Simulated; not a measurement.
Molecular dynamics of C₃H₉NOSi

Input:

```yaml
crystal:
  periodic: [false, false, false]
  atoms:
    - { symbol: C, position_ang: [-2.417383, 0.006127, 0.36518] }
    - { symbol: "N", position_ang: [-1.726901, -0.537956, -0.593639] }
    - { symbol: C, position_ang: [-0.226946, -0.231365, -0.487926] }
    - { symbol: C, position_ang: [0.491406, -1.612614, -0.376173] }
    - { symbol: O, position_ang: [0.054988, 0.643726, 0.622103] }
    - { symbol: Si, position_ang: [1.516699, 1.515264, 0.404068] }
    - { symbol: H, position_ang: [-3.504905, -0.160724, 0.385826] }
    - { symbol: H, position_ang: [-1.973985, 0.63321, 1.15836] }
    - { symbol: H, position_ang: [0.03135, 0.223105, -1.475959] }
    - { symbol: H, position_ang: [0.234588, -2.090966, 0.577071] }
    - { symbol: H, position_ang: [1.580703, -1.490096, -0.429568] }
    - { symbol: H, position_ang: [0.164784, -2.260231, -1.198676] }
    - { symbol: H, position_ang: [1.568055, 2.450351, 1.501482] }
    - { symbol: H, position_ang: [2.676941, 0.649025, 0.442945] }
    - { symbol: H, position_ang: [1.508707, 2.212344, -0.865795] }
magnetization:
  spin_polarized: true
basis:
  gaussian: { orbitals: STO-3G }
hamiltonian:
  xc: pbe0
  dispersion: d4
md:
  timestep: 1.0
  n_steps: 114
  ensemble: nvt_langevin
  temperature: 300.0
  initial_velocities: maxwell_boltzmann
  seed: 685432
  friction: 0.001
```

Run as:

```bash
$ dft run input.yaml --threads 1 --pin off --max-ram 2048MiB --backend cpu --events-out ev --progress --plain --runs-dir out
```

It starts from a relaxed structure.

Output, in part (step lines, the closing report, with atoms numbered from 0):

```
md step     0: t =     0.00 fs  T =   280.0 K  F+E_penalty+E_count = -14483.93803023 eV  E_kin = 0.542892 eV  (28 SCF iters)
[... lines left out ...]
Total energy: -14483.54067337 eV, -532.2603024497 hartree
Atom 0 at    -2.231887     0.550268     0.245661 Å, force    -2.925779     0.319891    -0.430713 eV/Å
Atom 1 at    -1.733732    -0.208514    -0.658014 Å, force     1.474351    -1.124360    -0.798605 eV/Å
Atom 2 at    -0.180531    -0.357066    -0.487828 Å, force    -0.796404     0.313831    -0.360604 eV/Å
Atom 3 at    -0.000352    -1.903757    -0.258048 Å, force     0.153767     1.818998     0.546771 eV/Å
Atom 4 at     0.292413     0.496812     0.580604 Å, force    -0.240597    -0.487192    -0.290889 eV/Å
Atom 5 at     1.784611     1.242010     0.214470 Å, force     0.681393    -0.326520     1.235459 eV/Å
Atom 6 at    -3.363441     0.662370     0.207342 Å, force     1.398100     0.183810     0.392272 eV/Å
Atom 7 at    -1.630087     1.091188     0.951822 Å, force     0.526352     0.611499     1.090036 eV/Å
Atom 8 at     0.203256    -0.080576    -1.499918 Å, force     0.179244    -0.024744     0.126358 eV/Å
Atom 9 at    -0.362925    -2.063390     0.765770 Å, force     0.227042    -0.594183    -0.044009 eV/Å
Atom 10 at     1.057185    -2.187725    -0.381401 Å, force    -0.360028    -0.280692     0.027596 eV/Å
Atom 11 at    -0.681228    -2.351636    -0.976043 Å, force     0.082359    -0.704936    -0.237356 eV/Å
Atom 12 at     1.949246     2.315547     1.205160 Å, force     0.197527    -0.936118    -0.009505 eV/Å
Atom 13 at     2.833909     0.201310     0.096888 Å, force    -0.388574     0.744255     0.373780 eV/Å
Atom 14 at     1.779562     1.961786    -0.977230 Å, force    -0.208753     0.486461    -1.620591 eV/Å
Dipole moment:     0.374807     0.113910     0.088038 e Å
```

The steps, from the saved trajectory:

```json
{"time (fs)": "0.0", "T (K)": "280", "potential energy less start (eV)": "0.000"}
{"time (fs)": "3.0", "T (K)": "186", "potential energy less start (eV)": "0.208"}
{"time (fs)": "6.0", "T (K)": "164", "potential energy less start (eV)": "0.254"}
{"time (fs)": "9.0", "T (K)": "177", "potential energy less start (eV)": "0.230"}
{"time (fs)": "12.0", "T (K)": "197", "potential energy less start (eV)": "0.176"}
{"time (fs)": "15.0", "T (K)": "166", "potential energy less start (eV)": "0.240"}
{"time (fs)": "18.0", "T (K)": "179", "potential energy less start (eV)": "0.208"}
{"time (fs)": "21.0", "T (K)": "137", "potential energy less start (eV)": "0.297"}
{"time (fs)": "24.0", "T (K)": "160", "potential energy less start (eV)": "0.242"}
{"time (fs)": "27.0", "T (K)": "130", "potential energy less start (eV)": "0.301"}
{"time (fs)": "30.0", "T (K)": "174", "potential energy less start (eV)": "0.207"}
{"time (fs)": "33.0", "T (K)": "159", "potential energy less start (eV)": "0.241"}
{"time (fs)": "36.0", "T (K)": "146", "potential energy less start (eV)": "0.263"}
{"time (fs)": "39.0", "T (K)": "129", "potential energy less start (eV)": "0.311"}
{"time (fs)": "42.0", "T (K)": "208", "potential energy less start (eV)": "0.147"}
{"time (fs)": "45.0", "T (K)": "176", "potential energy less start (eV)": "0.226"}
{"time (fs)": "48.0", "T (K)": "160", "potential energy less start (eV)": "0.263"}
{"time (fs)": "51.0", "T (K)": "142", "potential energy less start (eV)": "0.285"}
{"time (fs)": "54.0", "T (K)": "170", "potential energy less start (eV)": "0.221"}
{"time (fs)": "57.0", "T (K)": "156", "potential energy less start (eV)": "0.260"}
{"time (fs)": "60.0", "T (K)": "162", "potential energy less start (eV)": "0.252"}
{"time (fs)": "63.0", "T (K)": "135", "potential energy less start (eV)": "0.303"}
{"time (fs)": "66.0", "T (K)": "171", "potential energy less start (eV)": "0.238"}
{"time (fs)": "69.0", "T (K)": "132", "potential energy less start (eV)": "0.310"}
{"time (fs)": "72.0", "T (K)": "142", "potential energy less start (eV)": "0.284"}
{"time (fs)": "75.0", "T (K)": "180", "potential energy less start (eV)": "0.209"}
{"time (fs)": "78.0", "T (K)": "166", "potential energy less start (eV)": "0.251"}
{"time (fs)": "81.0", "T (K)": "133", "potential energy less start (eV)": "0.338"}
{"time (fs)": "84.0", "T (K)": "180", "potential energy less start (eV)": "0.240"}
{"time (fs)": "87.0", "T (K)": "184", "potential energy less start (eV)": "0.247"}
{"time (fs)": "90.0", "T (K)": "178", "potential energy less start (eV)": "0.261"}
{"time (fs)": "93.0", "T (K)": "184", "potential energy less start (eV)": "0.243"}
{"time (fs)": "96.0", "T (K)": "176", "potential energy less start (eV)": "0.282"}
{"time (fs)": "99.0", "T (K)": "171", "potential energy less start (eV)": "0.288"}
{"time (fs)": "102.0", "T (K)": "142", "potential energy less start (eV)": "0.351"}
{"time (fs)": "105.0", "T (K)": "195", "potential energy less start (eV)": "0.273"}
{"time (fs)": "108.0", "T (K)": "218", "potential energy less start (eV)": "0.227"}
{"time (fs)": "111.0", "T (K)": "200", "potential energy less start (eV)": "0.258"}
{"time (fs)": "114.0", "T (K)": "133", "potential energy less start (eV)": "0.397"}
```

The run went to its last step. The mean temperature of the second half is 44 % below the set value. A run of 0.11 ps of so small a system gives no equilibrium averages. Limits of this set-up: minimal basis.

The same pairs are bonded in the first frame and the last. Pairs count as bonded within 1.25 times the sum of covalent radii (0.12 Å more for H–H).

Last frame:

```xyz
15
Properties=species:S:1:pos:R:3
C -2.232 0.550 0.246
N -1.734 -0.208 -0.658
C -0.180 -0.357 -0.488
C 0.000 -1.904 -0.258
O 0.292 0.497 0.581
Si 1.785 1.242 0.214
H -3.363 0.662 0.207
H -1.630 1.091 0.952
H 0.203 -0.081 -1.500
H -0.363 -2.063 0.766
H 1.057 -2.188 -0.381
H -0.681 -2.352 -0.976
H 1.949 2.316 1.205
H 2.834 0.201 0.097
H 1.780 1.962 -0.977
```

Time of the run: 10 min on 1 thread of Arm Neoverse V2, on a shared host, peak memory 0.17 GiB.
